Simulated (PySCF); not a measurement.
C4H12AlFO (SMILES COC.[CH3][Al]([CH3])[F]), singlet, geometry from GFN2-xTB (such geometries of metal compounds can be far from the true shape), with bond 16-11 at 2.4 times its length; CASSCF(4,6)/STO-3G in PySCF.

The PySCF input:
```python
from pyscf import gto, scf, mcscf
import numpy

mol = gto.Mole()
mol.atom = '''
    Al   -0.082258    0.802109    0.338598
    F     1.432364    1.385415   -0.059504
    C    -0.393508    0.328214    2.263329
    H    -1.439331    0.103648    2.490118
    H    -0.131619    1.174118    2.904661
    H     0.192448   -0.515916    2.641609
    C    -1.607130    1.447337   -0.794816
    H    -2.539432    0.890946   -0.664171
    H    -1.394543    1.444392   -1.868973
    H    -1.850150    2.484530   -0.549956
    C     1.361467   -1.430184   -1.191232
    O     0.247704   -0.977110   -0.453807
    C    -0.772480   -1.935711   -0.316628
    H     1.066246   -1.705579   -2.208154
    H     2.068246   -0.604894   -1.226096
    H     2.473237   -3.497653   -0.013819
    H    -0.404425   -2.823561    0.206416
    H    -1.167122   -2.227564   -1.294433
    H    -1.558677   -1.465703    0.269923
'''
mol.basis = 'sto-3g'
mol.charge = 0
mol.spin = 0
mol.verbose = 4
mol.build()

mf = scf.RHF(mol)
mf.kernel()
mc = mcscf.CASSCF(mf, 6, 4)
mc.fix_spin_(ss=0.0)
mc = mc.newton()
mc.kernel()
occ = numpy.linalg.eigvalsh(mc.fcisolver.make_rdm1(mc.ci, mc.ncas, mc.nelecas))[::-1]
ss = mc.fcisolver.spin_square(mc.ci, mc.ncas, mc.nelecas)[0]
print('natural occupations', occ.round(4), ' <S^2>', round(ss, 4))
```

Question: What does PySCF print? Leave out banner, timings and long lists.

Answer: 
```
PySCF version 2.14.0

[INPUT] verbose = 4
[INPUT] num. atoms = 19
[INPUT] num. electrons = 66
[INPUT] charge = 0
[INPUT] spin (= nelec alpha-beta = 2S) = 0
[INPUT] symmetry False subgroup None
[INPUT] Mole.unit = angstrom
[INPUT] Symbol           X                Y                Z      unit          X                Y                Z       unit  Magmom
[INPUT]  1 Al    -0.082258000000   0.802109000000   0.338598000000 AA   -0.155445091554   1.515766332049   0.639857486325 Bohr   0.0
[INPUT]  2 F      1.432364000000   1.385415000000  -0.059504000000 AA    2.706775670687   2.618054918864  -0.112446263316 Bohr   0.0
[INPUT]  3 C     -0.393508000000   0.328214000000   2.263329000000 AA   -0.743622347825   0.620234570248   4.277071939786 Bohr   0.0
[INPUT]  4 H     -1.439331000000   0.103648000000   2.490118000000 AA   -2.719941392596   0.195866333359   4.705641037850 Bohr   0.0
[INPUT]  5 H     -0.131619000000   1.174118000000   2.904661000000 AA   -0.248723862789   2.218761457922   5.489013774705 Bohr   0.0
[INPUT]  6 H      0.192448000000  -0.515916000000   2.641609000000 AA    0.363674013220  -0.974939943281   4.991917538186 Bohr   0.0
[INPUT]  7 C     -1.607130000000   1.447337000000  -0.794816000000 AA   -3.037035546572   2.735070539950  -1.501984559422 Bohr   0.0
[INPUT]  8 H     -2.539432000000   0.890946000000  -0.664171000000 AA   -4.798830991957   1.683643931777  -1.255101289879 Bohr   0.0
[INPUT]  9 H     -1.394543000000   1.444392000000  -1.868973000000 AA   -2.635304338929   2.729505296513  -3.531847104207 Bohr   0.0
[INPUT] 10 H     -1.850150000000   2.484530000000  -0.549956000000 AA   -3.496276789364   4.695081248266  -1.039266220561 Bohr   0.0
[INPUT] 11 C      1.361467000000  -1.430184000000  -1.191232000000 AA    2.572799757633  -2.702656067735  -2.251102230818 Bohr   0.0
[INPUT] 12 O      0.247704000000  -0.977110000000  -0.453807000000 AA    0.468092719959  -1.846470293574  -0.857570943410 Bohr   0.0
[INPUT] 13 C     -0.772480000000  -1.935711000000  -0.316628000000 AA   -1.459775636704  -3.657963646308  -0.598340203369 Bohr   0.0
[INPUT] 14 H      1.066246000000  -1.705579000000  -2.208154000000 AA    2.014912921413  -3.223077193810  -4.172806300863 Bohr   0.0
[INPUT] 15 H      2.068246000000  -0.604894000000  -1.226096000000 AA    3.908418498227  -1.143083994393  -2.316985642425 Bohr   0.0
[INPUT] 16 H      2.473237000000  -3.497653000000  -0.013819000000 AA    4.673740571141  -6.609606248763  -0.026114125315 Bohr   0.0
[INPUT] 17 H     -0.404425000000  -2.823561000000   0.206416000000 AA   -0.764252487927  -5.335756986003   0.390069707728 Bohr   0.0
[INPUT] 18 H     -1.167122000000  -2.227564000000  -1.294433000000 AA   -2.205540933955  -4.209485884941  -2.446123856599 Bohr   0.0
[INPUT] 19 H     -1.558677000000  -1.465703000000   0.269923000000 AA   -2.945472646659  -2.769777249953   0.510080544721 Bohr   0.0

nuclear repulsion = 403.377741732378
number of shells = 35
number of NR pGTOs = 153
number of NR cGTOs = 51
basis = sto-3g
ecp = {}

******** <class 'pyscf.scf.hf.RHF'> ********
method = RHF
initial guess = minao
damping factor = 0
level_shift factor = 0
DIIS = <class 'pyscf.scf.diis.CDIIS'>
diis_start_cycle = 1
diis_space = 8
diis_damp = 0
SCF conv_tol = 1e-09
SCF conv_tol_grad = None
SCF max_cycles = 50
direct_scf = True
direct_scf_tol = 1e-13
Set gradient conv threshold to 3.16228e-05
Initial guess from minao.
init E= -567.483238715551
  HOMO = -0.191752189553889  LUMO = -0.0874369483570275  gap/eV = 2.83856
cycle= 1 E= -567.100770509464  delta_E= 0.382  |g|= 0.563  |ddm|= 4.81
  HOMO = -0.189622886951599  LUMO = 0.0590980847733046  gap/eV = 6.76804
cycle= 2 E= -567.199943033572  delta_E= -0.0992  |g|= 0.358  |ddm|= 1.48
  HOMO = -0.22223552693224  LUMO = 0.0541071287991819  gap/eV = 7.51967
cycle= 3 E= -567.253381295413  delta_E= -0.0534  |g|= 0.138  |ddm|= 0.874
  HOMO = -0.231252681793391  LUMO = 0.0521949737517402  gap/eV = 7.71300
cycle= 4 E= -567.263437694941  delta_E= -0.0101  |g|= 0.0244  |ddm|= 0.286
  HOMO = -0.237335517824804  LUMO = 0.0532108698765686  gap/eV = 7.90617
cycle= 5 E= -567.263753184045  delta_E= -0.000315  |g|= 0.00451  |ddm|= 0.0499
  HOMO = -0.237284468699493  LUMO = 0.0528707279626396  gap/eV = 7.89553
cycle= 6 E= -567.263768645157  delta_E= -1.55e-05  |g|= 0.00146  |ddm|= 0.0116
  HOMO = -0.237180386410171  LUMO = 0.0526619922151742  gap/eV = 7.88701
cycle= 7 E= -567.263770108012  delta_E= -1.46e-06  |g|= 0.000285  |ddm|= 0.00359
  HOMO = -0.237250904588048  LUMO = 0.0527215671892443  gap/eV = 7.89055
cycle= 8 E= -567.26377018968  delta_E= -8.17e-08  |g|= 6.81e-05  |ddm|= 0.000937
  HOMO = -0.237255689399216  LUMO = 0.0527241812451347  gap/eV = 7.89075
cycle= 9 E= -567.263770194126  delta_E= -4.45e-09  |g|= 2.15e-05  |ddm|= 0.000203
  HOMO = -0.237254148325158  LUMO = 0.052724962890611  gap/eV = 7.89073
cycle= 10 E= -567.263770194567  delta_E= -4.4e-10  |g|= 6.03e-06  |ddm|= 6.62e-05
  HOMO = -0.237253795050919  LUMO = 0.05272545069145  gap/eV = 7.89074
Extra cycle  E= -567.263770194593  delta_E= -2.59e-11  |g|= 3.15e-06  |ddm|= 1.35e-05
converged SCF energy = -567.263770194593

******** <class 'pyscf.mcscf.newton_casscf.CASSCF'> ********
CAS (2e+2e, 6o), ncore = 31, nvir = 14
max_cycle_macro = 50
max_cycle_micro = 10
conv_tol = 1e-07
conv_tol_grad = None
orbital rotation max_stepsize = 0.03
augmented hessian ah_max_cycle = 30
augmented hessian ah_conv_tol = 1e-12
augmented hessian ah_linear dependence = 1e-14
augmented hessian ah_level shift = 1e-08
augmented hessian ah_start_tol = 500
augmented hessian ah_start_cycle = 3
augmented hessian ah_grad_trust_region = 3
kf_trust_region = 3
kf_interval = 5
natorb = False
canonicalization = True
internal_rotation = False
******** <class 'pyscf.fci.addons.SpinPenaltyFCISolver'> ********
max. cycles = 50
conv_tol = 1e-08
davidson only = True
linear dependence = 1e-12
level shift = 0.001
max iter space = 12
nroots = 1
pspace_size = 400
spin = None

WARN: SO-CASSCF (Second order CASSCF) is an experimental feature. Its performance is bad for large systems.

CASCI E = -567.43528856873  dE = -567.43529  S^2 = 0.0000000
Set conv_tol_grad to 0.000316228
macro 1 (17 JK  13 micro), CASSCF E = -567.446146322127  dE = -0.01086  |grad|=0.153  S^2 = 0.0000000
macro 2 (18 JK  14 micro), CASSCF E = -567.448700182611  dE = -0.002554  |grad|=0.0855  S^2 = 0.0000000
macro 3 (18 JK  14 micro), CASSCF E = -567.449622327563  dE = -0.0009221  |grad|=0.103  S^2 = 0.0000000
macro 4 (11 JK  7 micro), CASSCF E = -567.453292383829  dE = -0.00367  |grad|=0.0307  S^2 = 0.0000000
macro 5 (11 JK  7 micro), CASSCF E = -567.455904018857  dE = -0.002612  |grad|=0.0156  S^2 = 0.0000000
macro 6 (25 JK  19 micro), CASSCF E = -567.456818203843  dE = -0.0009142  |grad|=0.00599  S^2 = 0.0000000
macro 7 (27 JK  20 micro), CASSCF E = -567.45690656558  dE = -8.836e-05  |grad|=0.00133  S^2 = 0.0000000
macro 8 (10 JK  6 micro), CASSCF E = -567.456918820033  dE = -1.225e-05  |grad|=0.000742  S^2 = 0.0000000
macro 9 (11 JK  7 micro), CASSCF E = -567.456982568546  dE = -6.375e-05  |grad|=0.000692  S^2 = 0.0000000
macro 10 (17 JK  12 micro), CASSCF E = -567.457504875986  dE = -0.0005223  |grad|=0.00313  S^2 = 0.0000000
macro 11 (8 JK  4 micro), CASSCF E = -567.457581963357  dE = -7.709e-05  |grad|=0.00095  S^2 = 0.0000000
macro 12 (15 JK  10 micro), CASSCF E = -567.457586029484  dE = -4.066e-06  |grad|=4.75e-05  S^2 = 0.0000000
macro 13 (1 JK  0 micro), CASSCF E = -567.457586029486  dE = -1.819e-12  |grad|=1.77e-05  S^2 = 0.0000000
newton CASSCF converged in 13 macro (32 KF 157 Hx) steps
CASSCF canonicalization
Density matrix diagonal elements [1.96486518 1.31028791 0.70359731 0.00453865 0.01459528 0.00211568]
CASSCF energy = -567.457586029486
CASCI E = -567.457586029486  E(CI) = -2.94917104877845  S^2 = 0.0000000
natural occupations [1.9792e+00 1.2964e+00 7.0360e-01 1.8900e-02 9.0000e-04 9.0000e-04]  <S^2> 0.0
```
